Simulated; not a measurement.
A set of 12 reactions (redistribution), with CCSD(T)/CBS values in kJ/mol:

| reaction | ΔE |
| --- | --- |
| `CB(Cl)N([SiH3])[SiH3]` + `[NH2][AlH][NH2]` → `CB(N)Cl` + `[NH2][AlH][N]([SiH3])[SiH3]` | -33.2 |
| `CBP` + `CC[SiH](F)[SiH3]` → `F[SiH]([SiH3])P` + `CBCC` | 3.2 |
| `C#C[SiH2][CH](F)[AlH2]` + `NC[SiH3]` → `C#C[SiH2]CN` + `F[CH]([AlH2])[SiH3]` | 16.0 |
| `[BH2][GeH2][CH3]` + `O[Si](F)([AlH2])CCl` → `[CH3][GeH2][BH][AlH2]` + `O[SiH](F)CCl` | 18.7 |
| `N[SiH2][O][GeH3]` + `[SiH3]O[SiH](Cl)Cl` → `Cl[SiH](Cl)[O][GeH3]` + `N[SiH2]O[SiH3]` | -8.4 |
| `C[S][Ge][Cl]` + `[NH2][Cd][OH]` → `[NH2][Ge][Cl]` + `C[S][Cd][OH]` | -63.2 |
| `C[Si](Cl)(Cl)C#N` + `C[O][Ga]([OH])[OH]` → `C[Si](O)(Cl)C#N` + `C[O][Ga]([OH])[Cl]` | -73.3 |
| `C[Si@@H](O)[Si@H](O)Cl` + `CBN` → `O[SiH2][SiH](O)Cl` + `CBNC` | 79.2 |
| `C[Si](N)(F)BO` + `BSC=C` → `B[Si](C)(N)F` + `C=CSBO` | 36.9 |
| `CO[Si](C)(O)Cl` + `O[SiH]([SiH3])S` → `C[Si](O)([SiH3])Cl` + `CO[SiH](O)S` | 8.7 |
| `B[SiH](N)F` + `C[Si](F)([SiH3])S` → `B[Si](C)(F)[SiH3]` + `N[SiH](F)S` | -0.2 |
| `F[CH]([GaH2])[SiH2]Cl` + `C=C(O)[SiH3]` → `C=[C](O)[GaH2]` + `FC([SiH3])[SiH2]Cl` | -6.5 |

Gas-phase electronic energies from the program, PBE0-D4/def2-TZVP geometries. CCSD(T)/CBS is the MP2 limit (def2-TZVPP, def2-QZVPP) plus CCSD(T) − MP2 in def2-TZVPP, frozen cores. This one scheme is used for every species. Functionals use def2-TZVPP. B3LYP here is the variant with VWN-RPA as its local correlation; programs differ in this. def2 core potentials past Kr. For Cd, Ga, Ge outer-core shells are correlated without core-valence functions, which leaves a few kJ/mol of doubt a bond. Scalar relativity is left out up to krypton. Each species was taken in one conformer, which may not be the lowest. Close contacts that the SMILES don't draw, and that count in the energies: Cl···Al 2.57 Å in `O[Si](F)([AlH2])CCl`.

Give the mean, mean absolute and largest difference (level minus CCSD(T)/CBS, kJ/mol) for: PBE-D4, B3LYP-D4, ωB97X-V, ωB97M-V, PBE, PBE0, SCS-MP2/def2-TZVPP, CCSD(T)/def2-TZVPP, HF/def2-QZVPP, MP2/def2-QZVPP, SCS-MP2/def2-QZVPP, HF/CBS(def2), MP2/CBS(def2), CCSD/CBS(def2). (An estimate is asked.)

The calculation gave: 
```
             level  mean  mean absolute  largest
            PBE-D4   2.5            3.7     14.3
          B3LYP-D4  -0.7            1.8      5.7
           ωB97X-V  -0.9            1.8     -5.4
           ωB97M-V  -0.3            1.9      4.3
               PBE   1.4            3.4     12.2
              PBE0  -0.2            2.3     -5.4
SCS-MP2/def2-TZVPP  -0.8            1.6     -3.6
CCSD(T)/def2-TZVPP  -0.3            1.3      2.8
     HF/def2-QZVPP  -8.9            9.1    -27.4
    MP2/def2-QZVPP   1.1            1.3      3.9
SCS-MP2/def2-QZVPP  -0.6            1.4     -3.5
      HF/CBS(def2)  -8.9            9.1    -27.4
     MP2/CBS(def2)   1.2            1.4      4.6
    CCSD/CBS(def2)  -1.6            1.6     -5.9
```

The largest T1 diagnostic in the set is 0.016, for `[NH2][Cd][OH]` (customary mark 0.02).

CCSD(T)/CBS is a level of theory with its own doubt, and the functionals carry their triple-zeta basis error, so these figures describe this set and don't rank the functionals.

Wall-clock times of runs on species here (5 to 15 atoms): PBE-D4/def2-TZVPP single point (48 runs), 0.85 to 11 s each on 2 to 4 threads, plus one NVIDIA H100 GPU for 4 of the runs; B3LYP-D4/def2-TZVPP single point (48 runs), 1.4 to 25 s each on 2 to 4 threads, plus one NVIDIA H100 GPU for 4 of the runs; wB97X-V/def2-TZVPP single point (48 runs), 2.3 to 33 s each on 2 to 4 threads, plus one NVIDIA H100 GPU for 4 of the runs; CCSD(T)/def2-QZVPP single point (3 runs), 6.5 s to 8.8 min each on 2 to 4 threads, plus one NVIDIA H100 GPU for 2 of the runs; PBE0-D4/def2-TZVP relaxation (48 runs), 6 s to 2.1 min each on 2 to 4 threads, plus one NVIDIA H100 GPU for 7 of the runs; CCSD(T)/def2-TZVPP single point (48 runs), 3.6 s to 19 min each on 2 to 4 threads, plus one NVIDIA H100 GPU for 9 of the runs. They ran on various AMD EPYC, Arm Neoverse and Intel Xeon processors (where recorded). Some hosts and some GPUs were shared, so the times are rough. The program was a development build.
